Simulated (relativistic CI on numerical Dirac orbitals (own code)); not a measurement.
# What each ingredient does to the levels of Es30+

Base calculation: Dirac-Coulomb-Breit CI, KLI orbitals optimised for each configuration, model QED (radiative potential, 1s self-energy scaled to tabulated hydrogen-like ionisation energies), unscaled Slater integrals.

CI space (outside the closed core [Kr] 4d10): 4f14 5s2 5p6 5d, 4f14 5s2 5p6 5f, 4f14 5s2 5p5 5d2, 4f14 5s2 5p6 5g, 4f14 5s2 5p6 6s, 4f14 5s 5p6 5d2, 4f14 5s2 5p5 5d 5f, 4f14 5s2 5p6 6p, 4f14 5s2 5p5 5d 5g, 4f14 5s 5p6 5d 5f, 4f14 5s2 5p6 6d, 4f14 5s2 5p5 5d 6s, 4f14 5s 5p6 5d 5g, 4f14 5s2 5p6 6f, 4f14 5s2 5p6 7s, 4f14 5s2 5p5 5d 6p, 4f14 5s2 5p6 7p, 4f14 5s2 5p6 6g, 4f13 5s2 5p6 5d2, 4f14 5p6 5d3, 4f14 5p5 5d4, 4f14 5p5 5d3 5f, 4f14 5p6 5d 5f2, 4f14 5p6 5f3, 4f14 5p5 5d2 5f2, 4f14 5p6 5f2 5g, 4f14 5p6 5f2 6s, 4f14 5p5 5d 5f3, 4f14 5s 5p6 5f2, 4f14 5s 5p5 5f3. Double excitations out of closed p, d and f shells are left out; levels of such configurations are missing from the list, as are those of other unlisted configurations, and high levels can miss mixing partners. These lack a partner that the ground configuration has and come out too high: 4f14 5s2 5p5 5d 5g, 4f14 5s2 5p5 5d 6s, 4f14 5s2 5p5 5d 6p, 4f13 5s2 5p6 5d2, 4f14 5s2 5p6 6p.

Variants: (1) P86 correlation estimate; (2) Breit term removed; (3) non-relativistic limit. Shifts of the energy above 4f14 5s2 5p6 5d 2D_3/2, in cm⁻¹, for the lowest level and the first level of each name with at least 55 % of one term (blank where a level changes its place among those of its configuration and J or its character, or is not in the variant):

```
                    Level     Base   Δ(1)   Δ(2)     Δ(3)
   4f14 5s2 5p6 5d 2D_3/2        0      0      0        0
   4f14 5s2 5p6 5d 2D_5/2   151058      0  +2414  -151058
 4f14 5s2 5p5 5d2 4D°_1/2   975699  +1368  +2269   -95285
 4f14 5s2 5p5 5d2 4G°_9/2  1124095  +1375  +4810  -217244
4f14 5s2 5p5 5d2 2H°_11/2  1147961  +1378  +5065         
 4f14 5s2 5p5 5d2 2G°_9/2  1194292  +1374  +4843         
 4f14 5s2 5p5 5d2 2F°_5/2  1237259  +1478  +4581         
4f14 5s2 5p5 5d2 4G°_11/2  1275336  +1377  +7314         
 4f14 5s2 5p5 5d2 2P°_1/2  1304003  +1377  +5057  -349976
  4f14 5s2 5p6 5f 2F°_5/2  1486352  +1744  +5218  -143586
  4f14 5s2 5p6 5f 2F°_7/2  1501126  +1778  +6039  -158360
   4f14 5s2 5p6 6s 2S_1/2  1647334  +9514   +652  +418968
  4f14 5s2 5p6 6p 2P°_1/2  1957976  +6837   +907         
4f14 5s2 5p5 5d 5f 4G_5/2  2327757  +3128  +6708  -215118
```

At this charge energies of transitions that change n are usually good to better than 1 %, and those within a shell (Δn = 0) to a few per cent.

Ionisation energy from the two ground configurations alone: base 894.868 eV; P86 correlation estimate 896.605 eV; Breit term removed 895.561 eV. The NIST ASD value (theoretical) is 895 eV.

LS names give the leading component of a level, which can be under half, so a name can repeat, a term be missing and a line seem to break the LS rules.

Time and hardware: 4 timed runs behind this needed 15 to 19 s of wall time each, on one thread of Intel Xeon Platinum 8488C (Sapphire Rapids). The hosts were shared, so the times are rough.
